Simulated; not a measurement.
Consider the ligand exchange at the Si–C bond: `FC(F)[SiH2][SiH3]` + silanol → `[SiH3]O[SiH2][SiH3]` + difluoromethane.

Gas-phase electronic energies from the program, PBE0-D4/def2-TZVP geometries. CBS: MP2 limit from def2 TZ/QZ plus the TZ coupled-cluster correction, frozen cores. This one scheme is used for every species. Functionals use def2-TZVPP. B3LYP here is the variant with VWN-RPA as its local correlation; programs differ in this. Each species was taken in one conformer, which may not be the lowest.

Problem. Is it downhill or uphill in electronic energy at CCSD(T)/CBS, and by how much? (An estimate is asked.)

Solution. The program gave: Downhill: ΔE = -30.9 kcal/mol.

Problem. What do these levels give: PBE-D4, r2SCAN-D4, PBE0-D4, B3LYP-D4, B2PLYP, r2SCAN, PBE0, B3LYP, HF/def2-TZVPP, SCS-MP2/def2-TZVPP, HF/CBS(def2), CCSD/CBS(def2)? (Best estimate.)

Solution. Computed: PBE-D4 -26.6, r2SCAN-D4 -29.6, PBE0-D4 -29.1, B3LYP-D4 -31.1, B2PLYP -31.2, r2SCAN -29.4, PBE0 -28.5, B3LYP -30.2, HF/def2-TZVPP -36.6, SCS-MP2/def2-TZVPP -32.8, HF/CBS(def2) -37.2, CCSD/CBS(def2) -31.8 kcal/mol.

Largest T1 diagnostic among the species: 0.013.

The D4 term adds −0.9 kcal/mol with B3LYP and −0.5 kcal/mol with PBE0; it sums over pairs of atoms, weighted by their polarisabilities, and B3LYP, whose exchange is more repulsive, gets the larger term. In def2-TZVPP, CCSD(T) changes the Hartree–Fock value by +5.4 kcal/mol (the triples alone add +0.8 kcal/mol) and MP2 changes it by +4.4 kcal/mol. From PBE to PBE0 (25 % exact exchange), in def2-TZVPP and without D4, ΔE moves by −2.5 kcal/mol.

Wall-clock times of runs on species here (5 to 12 atoms): PBE-D4/def2-TZVPP single point (4 runs), 0.5 to 2.6 s each; r2SCAN-D4/def2-TZVPP single point (4 runs), 0.9 to 5.5 s each; PBE0-D4/def2-TZVP relaxation (4 runs), 2.4 s to 3.1 min each; CCSD(T)/def2-TZVPP single point (4 runs), 2.5 s to 2.9 min each. They ran on 2 to 4 threads of Arm Neoverse V1 (where recorded). Some hosts were shared, and the program was a development build.
